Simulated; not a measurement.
Results at the PBE0-D4/def2-TZVP geometry: LUMO energy (ωB97M-V/def2-TZVPP) 0.00 eV; LUMO energy (PBE0/def2-TZVPP) -1.59 eV; HOMO energy (ωB97M-V/def2-TZVPP) -10.42 eV.

Each molecule was computed in one conformer, which needn't be the lowest.

Question: Which molecule gave them?
A. `NC(F)=[Se]`
B. `[F][AlH][CH](F)[SiH3]`
C. `C#CCNC#C`
D. `COB(F)[CH2][AlH2]`

Answer: D. The others give `[F][AlH][CH](F)[SiH3]`: 0.33, -1.26, -10.20; `NC(F)=[Se]`: 1.05, -1.10, -8.51; `C#CCNC#C`: 2.16, 0.43, -8.70.

Wall-clock time of a run on species here: PBE0-D4/def2-TZVP vibrational analysis, 86 s. It ran on 2 threads of Arm Neoverse V1. Shared host; development build.
